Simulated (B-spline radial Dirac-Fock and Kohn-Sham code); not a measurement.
## Compton profile of Fm⁹¹⁺

System: fermium as Fm⁹¹⁺, configuration [He] 2s2 2p5.

The computed values come from a radial B-spline solver: the impulse approximation on Dirac-Fock densities. pz is in atomic units of momentum; subshell profiles are per electron, for a selection of subshells; open shells are spread over both j values by their weights.

```csv
pz,J total,J 1s1/2,J 2p1/2,J 2p3/2
0,0.1215,0.00645,0.0109,0.0134
1.6,0.1213,0.00645,0.0109,0.0134
1.8,0.1212,0.00645,0.0109,0.0134
2,0.1211,0.00645,0.0109,0.0134
2.5,0.1209,0.00645,0.0109,0.0134
3,0.1206,0.00644,0.0109,0.0134
4,0.1199,0.00643,0.0109,0.0134
5,0.1190,0.00642,0.0109,0.0134
7,0.1165,0.00639,0.0109,0.0134
10,0.1115,0.00632,0.0108,0.0132
15,0.1000,0.00615,0.0105,0.0126
20,0.08618,0.00593,0.00991,0.0115
30,0.05832,0.00537,0.00791,0.00805
40,0.03732,0.00471,0.00557,0.00481
60,0.01635,0.00338,0.00230,0.00139
100,0.004971,0.00154,0.000399,0.000130
```

J(0) = 0.1215. The 2s1/2 subshell gives the largest part, 38 %.

Mean momentum ⟨p⟩ by subshell (a.u.): 1s1/2 132, 2s1/2 47.9, 2p1/2 61.3, 2p3/2 46.7.
